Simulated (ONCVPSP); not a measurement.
# Plane-wave convergence, ONCV potential for uranium (U)

```json
{
  "Element": "uranium (U)",
  "Generator": "ONCVPSP 4.0.1",
  "Type": "optimised norm-conserving Vanderbilt (ONCV)",
  "Functional": "PBE",
  "Relativity": "fully relativistic",
  "Frozen core": "[Xe] 4f14 5d10",
  "Valence charge": "14",
  "Reference configuration": "5f3 6s2 6p6 6d1 7s1.75 7p0.25",
  "Partial waves": "6s+7s: rc 2.10 bohr, ncon 3, nbas 7, qcut 4.8 1/bohr, 2 projectors; 6p+7p: rc 2.55 bohr, ncon 4, nbas 8, qcut 5.3 1/bohr, 2 projectors; 6d: rc 3.30 bohr, ncon 4, nbas 9, qcut 5.4 1/bohr, 2 projectors, debl 2.2 Ha; 5f: rc 1.60 bohr, ncon 4, nbas 9, qcut 9.5 1/bohr, 2 projectors, debl 2.2 Ha",
  "Local potential": "polynomial inside 1.10 bohr (lpopt 5, dvloc0 0 Ha)",
  "Core correction": "Teter function, fcfact 2.5, rcfact 1.15"
}
```

Open shells are filled in proportion to 2j + 1.

Problem. For each optimised wave give the share of its norm inside rc, the residual kinetic energy above qcut (Ha) and the cutoffs (Ha) for errors of 10, 1, 0.1 and 0.01 mHa per electron.

Solution.

```
               wave  norm inside rc  residual KE  10 mHa  1 mHa  0.1 mHa  0.01 mHa
                 6s           0.903      7.1e-05     7.0    9.2     11.7      35.4
                 7s           0.053      4.6e-05     5.7    8.7     11.0      19.6
           6p j=3/2           0.855      1.4e-06     4.3    8.9     11.1      13.0
           7p j=3/2           0.030      4.4e-07     2.2    5.2      9.6      11.8
           6p j=1/2           0.935      8.2e-07     4.3    5.7     10.1      12.2
           7p j=1/2           0.040      9.1e-07     3.2    4.6      8.9      11.9
           6d j=5/2           0.575      6.1e-10     3.3    4.6      5.8       6.8
d projector 2 j=5/2           0.222      5.0e-08     4.6    6.0     10.4      12.2
           6d j=3/2           0.635      6.4e-10     3.6    5.2      6.5       7.8
d projector 2 j=3/2           0.225      4.0e-08     5.0    6.5      9.9      11.9
           5f j=7/2           0.643      3.1e-05    32.1   38.0     42.7      84.1
f projector 2 j=7/2           0.083      6.5e-05    31.9   38.8     44.1      79.2
           5f j=5/2           0.669      3.6e-05    32.5   38.3     43.0      92.6
f projector 2 j=5/2           0.083      7.3e-05    32.2   39.0     44.4      82.0
```

The occupied waves need 38 Ha and 43 Ha for 1 and 0.1 mHa. Note: ghosts flagged at negative energy: s at -266.4 eV, p3/2 at -107.6 eV, p1/2 at -58.0 eV; GHOST(+) flagged for d5/2 at 33.5 eV, d3/2 at 43.4 eV. A true bound ghost makes a file unfit for plane-wave use.

Time and hardware: the ONCVPSP run behind this took 9.7 s of wall time on one thread (processor not recorded).
